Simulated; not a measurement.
Polarisabilities and homonuclear dispersion coefficients (atomic units). Calculated with a radial shooting solver on a logarithmic mesh with Libxc functionals: scalar-relativistic Kohn-Sham, LB94 model potential, spin-polarised, spherical densities, finite nucleus; Fermi nuclear charge, rms radius of each element as measured or else 0.836 A^(1/3) + 0.57 fm. Response by self-consistent Sternheimer equations with the Hartree and adiabatic LDA kernel, the relativistic mass of each level held fixed and spin-orbit coupling left out. "Uncoupled" leaves out the induced potential. Quadrupole and octupole values are given only where no p, d or f shell is open.

| species | configuration | alpha1 (bohr^3) | alpha1, uncoupled | alpha2 (bohr^5) | alpha3 (bohr^7) | C6 | C8 | recommended alpha1 |
|---|---|---|---|---|---|---|---|---|
| He | [He] | 1.390 | 1.524 | 2.562 | 11.08 | 1.468 | 14.69 | 1.38375 +/- 2e-05 |
| Li+ | [He] | 0.1984 | 0.2123 | 0.1225 | 0.1836 | 0.08162 | 0.2793 | - |
| Be2+ | [He] | 0.05388 | 0.05680 | 0.01637 | 0.01230 | 0.01169 | 0.01988 | - |
| B3+ | [He] | 0.02018 | 0.02107 | 0.003628 | 0.001633 | 0.002699 | 0.002731 | - |
| C4+ | [He] | 0.009177 | 0.009517 | 0.001088 | 0.0003256 | 0.0008321 | 0.0005571 | - |
| N5+ | [He] | 0.004751 | 0.004903 | 0.0003991 | 0.00008506 | 0.0003103 | 0.0001468 | - |
| O6+ | [He] | 0.002699 | 0.002775 | 0.0001689 | 0.00002694 | 0.0001314 | 0.00004618 | - |
| F7+ | [He] | 0.001644 | 0.001685 | 0.00007959 | 9.853e-06 | 0.00006145 | 0.00001679 | - |
| Ne8+ | [He] | 0.001058 | 0.001081 | 0.00004077 | 4.030e-06 | 0.00003147 | 6.959e-06 | - |

Recommended values: Schwerdtfeger and Nagle, table of static dipole polarisabilities (2023 update), measured or computed.

Cost: 9 timed runs behind this needed 0.12 to 0.13 s of wall time each (median 0.12 s), on one thread (processor not recorded).
